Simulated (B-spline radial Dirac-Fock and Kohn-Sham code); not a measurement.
In the model described below, an M3 (3p3/2) vacancy in Ra²⁺, configuration [Xe] 4f14 5d10 6s2 6p6, lives for 0.060 fs, which corresponds to a natural width of 11.0 eV. Out of 1000 such holes, about 9.6 decay by emitting a photon, 792 by a Coster-Kronig transition that moves the hole within the M shell, and the rest by ordinary Auger emission. The strongest X-ray line is Mγ (M3-N5) at 3183.6 eV, with 57 % of the radiative rate. The strongest electron group is M3-M5N7 near 342 eV, with 29 % of the non-radiative rate. The Coster-Kronig yields by final subshell (the deeper hole where both stay in the shell) are M4 0.072, M5 0.720. Independent-particle models tend to overestimate Coster-Kronig rates.

Level of theory: one-electron (LDA, Dirac) transition rates at Dirac-Fock energies; a radial atomic solver.

Values without a named source are computed, but for edge energies of neutral atoms, which are taken from tables.
